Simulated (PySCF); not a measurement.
F6In2, singlet, geometry from GFN2-xTB (such geometries of metal compounds can be far from the true shape) (all electrons, no relativity).

PySCF was given this input:
```python
from pyscf import gto, scf, dft

mol = gto.M(
    atom='''
In    1.740992   -0.014580   -0.010754
In   -1.740992    0.014580    0.010754
F     0.011009    1.318108   -0.004677
F     2.571538    0.704504    1.597160
F     2.539455   -0.747304   -1.628729
F    -0.011009   -1.318108    0.004677
F    -2.551486   -0.693206    1.633841
F    -2.559506    0.736007   -1.602272
''',
    basis='sto-3g',
    charge=0,
    spin=0,
    verbose=4,
)

mf = dft.RKS(mol)
mf.xc = 'revpbe'
mf.grids.atom_grid = (99, 590)
mf.grids.prune = None
mf.kernel()
```

Problem. What does this run give for the total energy, dipole moment, nuclear repulsion energy, HOMO-LUMO gap, number of basis functions, Mulliken (on the basis functions themselves) charges in atom order?

Solution. 
```yaml
total_energy: -11959.396817 Ha
dipole_moment: 0.00 D
nuclear_repulsion_energy: 1646.0303 Eh
HOMO-LUMO gap: 3.79 eV
number_of_basis_functions: 84
Mulliken (on the basis functions themselves) charges in atom order: In1 0.56, In2 0.56, F3 -0.17, F4 -0.19, F5 -0.19, F6 -0.17, F7 -0.19, F8 -0.19
```
